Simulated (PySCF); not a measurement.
Isomers of C5H7F3OSe, from PBE0-D3(BJ)/def2-SVP geometry optimisation, gas phase (PySCF 2.14.0). One conformer each, no zero-point energy, no frequencies.

Question: Which isomer lies lower at this level?
A. `[F:1][C:2]([F:3])([F:4])[O:5][C@H:6]1[CH2:7][CH2:8][Se:9][CH2:10]1` with C2–O5–C6–C7 148°, O5–C6–C7–C8 174°, C6–C7–C8–Se9 -37°, C7–C8–Se9–C10 11°, C8–Se9–C10–C6 16°: A = 2457, B = 418.8, C = 389.1 MHz, dipole 1.69 D
B. `[CH2:1]=[CH:2][CH2:3][Se@:4](=[O:5])[CH2:6][C:7]([F:8])([F:9])[F:10]` with C1–C2–C3–Se4 89°, C2–C3–Se4–O5 166°, C3–Se4–C6–C7 169°: A = 1603, B = 604.5, C = 505.4 MHz, dipole 5.03 D

Answer: A. That is `FC(F)(F)O[C@H]1CC[Se]C1`, 68.8 kcal/mol below the other.

| SMILES | mapped SMILES | E (Eh) | relative (kcal/mol) | relative (kJ/mol) | dipole (D) |
| --- | --- | --- | --- | --- | --- |
| FC(F)(F)O[C@H]1CC[Se]C1 | [F:1][C:2]([F:3])([F:4])[O:5][C@H:6]1[CH2:7][CH2:8][Se:9][CH2:10]1 | -2969.49837 | 0.0 | 0.0 | 1.69 |
| C=CC[Se@](=O)CC(F)(F)F | [CH2:1]=[CH:2][CH2:3][Se@:4](=[O:5])[CH2:6][C:7]([F:8])([F:9])[F:10] | -2969.38876 | 68.8 | 287.8 | 5.03 |

As drawn, the higher has a C=C bond outside aromatic rings, which the lower lacks.

Timing: of two timed runs behind this (PBE0-D3(BJ)/def2-SVP geometry optimisation; inputs of 17 atoms), the shorter took 3.7 min of wall time and the longer 4.8 min, on one thread of AMD EPYC 7R43 (where recorded). Some hosts were shared with other jobs, which can slow a run.
